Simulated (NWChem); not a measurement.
```csv
,SMILES,formula,geometry optimised at
A,O=C(O)[SiH](F)F,CH2F2O2Si,B3LYP/6-31G* (spherical d)
B,[CH](=N/C#N)/[GeH3],C2H4GeN2,PBE-D3(BJ)/def2-SVP
C,C=C1[SiH2]O[SiH2]1,C2H6OSi2,PBE0/def2-SVP
D,O=[C]([SiH3])[GeH3],CH6GeOSi,PBE0/def2-SVP
```

Problem. Rank by dipole moment, lowest first, as NWChem gives it at LC-BLYP (range parameter 0.33 per bohr)/6-31G*. Flexible species stand in one conformer each, which need not be the lowest.

Solution. D (1.83 D), C (2.10 D), A (2.60 D), B (4.65 D)
